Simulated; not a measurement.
Results of a calculation; reference values are marked as such.
Te50+, 2 electrons, occupied as 1s1.75 2p0.25 (fractional occupations, a model configuration).

Code: a radial shooting solver on a logarithmic mesh with Libxc functionals. Model: scalar-relativistic Kohn-Sham, LDA (Slater exchange, VWN5 correlation), spin-polarised, spherical densities, point nucleus; open shells are filled with parallel spins first (spin-orbit coupling, left out, can overturn this in heavy ions).

Energy parts (Ry):
| part | energy |
|---|---|
| total | -5023.80944 |
| kinetic | 5417.60686 |
| electron-nucleus | -10505.68015 |
| Hartree | 116.34963 |
| exchange-correlation | -52.08579 |

Orbitals (lengths in bohr, moments of r in powers of bohr):
orbital,occ.,eigenvalue (Ry),<1/r>
1s up,1,-2722.928,55.85
1s down,0.75,-2718.957,55.83
2p up,0.25,-650.1049,13.15
2p down,0,-647.0525,13.15

The highest occupied level is 2p up at -8845.1 eV. Summed over all electrons, <r^2> = 0.004573 bohr^2, which gives a Langevin (diamagnetic) susceptibility term of -0.00362 x 10^-6 cm^3/mol. The density falls to 0.001 e/bohr^3 at r = 0.34 bohr. Spin moment in Bohr magnetons: 0.5.

The run behind this took 0.05 s (wall time) on one thread (processor not recorded).
